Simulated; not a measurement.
Reactions of ClGeH4N (`[NH2][GeH2][Cl]`).

Calculated with an electronic-structure code (gas phase, PBE0-D4/def2-TZVP geometries, no zero-point term in ΔE). CCSD(T)/CBS adds triple-zeta CCSD(T) − MP2 to the extrapolated MP2 energy (def2 sets, frozen cores). This one scheme is used for every species. Functionals use def2-TZVPP. Open shells (•) are unrestricted, without spin–orbit coupling. For Ge outer-core shells are correlated without core-valence functions, which leaves a few kJ/mol of doubt a bond. Scalar relativity is left out up to krypton. Each species was taken in one conformer, which may not be the lowest. Close contacts that the SMILES don't draw, and that count in the energies: S···B 2.18 Å in `[SiH3][SiH2]BC=S`.

| reaction | PBE-D4 (kcal/mol) | ωB97M-V (kcal/mol) |
| --- | --- | --- |
| `[NH2][GeH2][Cl]` + `[SiH3]`• → `[NH][GeH2][Cl]`• + SiH₄ | 22.1 | 19.7 |
| `[NH2][GeH2][Cl]` + H₂O → `[NH2][GeH2][OH]` + HCl | 14.7 | 14.0 |
| `[NH2][GeH2][Cl]` + H₂ → `[Cl][GeH3]` + NH₃ | -0.7 | -0.9 |
| `[NH2][GeH2][Cl]` + `BC` → `B[CH2][GeH2][Cl]` + NH₃ | 1.2 | 2.0 |
| `[NH2][GeH2][Cl]` + H–F → `[NH2][GeH2][F]` + HCl | 3.1 | 2.0 |
| `[NH2][GeH2][Cl]` + `[SiH3][SiH2]BC=S` → `[NH2][GeH2][CH]=S` + `[SiH3][SiH2]BCl` | 15.3 | 11.8 |
| `[NH2][GeH2][Cl]` + `C=C[Si](N)(O)O` → `[NH2][GeH2][Si](N)(O)O` + `C=CCl` | 30.6 | 36.4 |
| `[NH2][GeH2][Cl]` + `[OH]`• → `[NH][GeH2][Cl]`• + H₂O | -10.4 | -7.0 |
| `[NH2][GeH2][Cl]` + `N[SiH2]CCl` → `N[SiH2][CH2][GeH2][NH2]` + Cl₂ | 42.1 | 44.9 |
| `[NH2][GeH2][Cl]` + `C#C[SiH2]CN` → `C#[C][GeH2][Cl]` + `NC[SiH2]N` | -0.4 | -2.1 |

(1) Give the CCSD(T)/CBS values in the same order. (Estimate.)

Largest T1 diagnostic: 0.020, for `[SiH3][SiH2]BC=S`.

Answers

(1) Computed: 21.2, 13.8, -0.5, 0.9, 3.1, 9.9, 35.7, -8.1, 43.8, -1.8 kcal/mol.

Wall-clock times of runs on species here (2 to 15 atoms): PBE-D4/def2-TZVPP single point (27 runs), 0.1 to 7 s each on 2 to 4 threads, plus one NVIDIA H100 GPU for 3 of the runs; PBE0-D4/def2-TZVP vibrational analysis (20 runs), 0.15 s to 11 min each on 2 to 4 threads. They ran on various AMD EPYC, Arm Neoverse and Intel Xeon processors (where recorded). Some hosts and some GPUs were shared, and the program was a development build.
